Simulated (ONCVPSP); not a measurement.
## Pseudopotential generation for hydrogen: ONCV, LDA (Perdew-Zunger), scalar-relativistic.

```
Element                 : hydrogen (H)
Generator               : ONCVPSP 4.0.1
Type                    : optimised norm-conserving Vanderbilt (ONCV)
Functional              : LDA (Perdew-Zunger)
Relativity              : scalar-relativistic
Frozen core             : none
Valence charge          : 1
Reference configuration : 1s1
Partial waves           : 1s: rc 0.75 bohr, ncon 4, nbas 7, qcut 10.8 1/bohr, 2 projectors, debl 1.8 Ha; p scattering state at 0.46 Ha: rc 0.65 bohr, ncon 4, nbas 7, qcut 10.5 1/bohr, 2 projectors, debl 0.8 Ha
Local potential         : polynomial inside 0.50 bohr (lpopt 5, dvloc0 0 Ha)
Core correction         : none
```

All-electron outer shells of the reference configuration (LDA (Perdew-Zunger), scalar-relativistic, ld1.x):

```tsv
shell	level (eV)	outermost node (bohr)	outermost maximum (bohr)
1s	-6.36	–	1.05
```

What the tests gave:

* Cutoffs needed: 27 Ha and 44 Ha (the cutoffs (Ha) at which the residual kinetic energy of the hardest occupied pseudo-wave falls to 1 and 0.1 mHa per electron)
* Ghost test: no bound ghost flagged; GHOST(+) flags only above 600 eV

Generation and tests took about 2.1 s on one core of a shared server CPU.
